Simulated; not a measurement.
`CNB(Cl)Cl` + `CCF` → `CCCF` + `NB(Cl)Cl`  (formal exchange of groups at a C–N bond)

Program: an electronic-structure code. Geometries: PBE0-D4/def2-TZVP. ΔE: electronic, gas phase. CBS: MP2 limit from def2 TZ/QZ plus the TZ coupled-cluster correction, frozen cores. Each species was taken in one conformer, which may not be the lowest.

```json
{"species": "`CNB(Cl)Cl`", "CCSD(T)/CBS(def2) energy (Eh)": "-1039.64309"}
{"species": "`CCF`", "CCSD(T)/CBS(def2) energy (Eh)": "-178.90141"}
{"species": "`CCCF`", "CCSD(T)/CBS(def2) energy (Eh)": "-218.16231"}
{"species": "`NB(Cl)Cl`", "CCSD(T)/CBS(def2) energy (Eh)": "-1000.39362"}
```

Work out ΔE.

ΔE = (-218.16231) + (-1000.39362) − (-1039.64309) − (-178.90141) = -0.01143 Eh = -7.2 kcal/mol.

Largest T1 diagnostic among the species: 0.011.

From BLYP to BHLYP (50 % exact exchange), in def2-TZVPP and without D4, ΔE moves by −0.9 kcal/mol. Leaving LDA and LC-ωPBE aside and taking each functional with its dispersion term where it has one, the values, not all of them listed here, spread over 1.6 kcal/mol, from B97M-V to BLYP-D4.

Wall times of runs on species here (6 to 11 atoms): BLYP-D4/def2-TZVPP single point (4 runs), 1.3 to 2.5 s each; PBE0-D4/def2-TZVP vibrational analysis (4 runs), 30 to 92 s each. They ran on 2 to 4 threads of various AMD EPYC, Arm Neoverse and Intel Xeon processors (where recorded). Some hosts were shared, and the program was a development build.
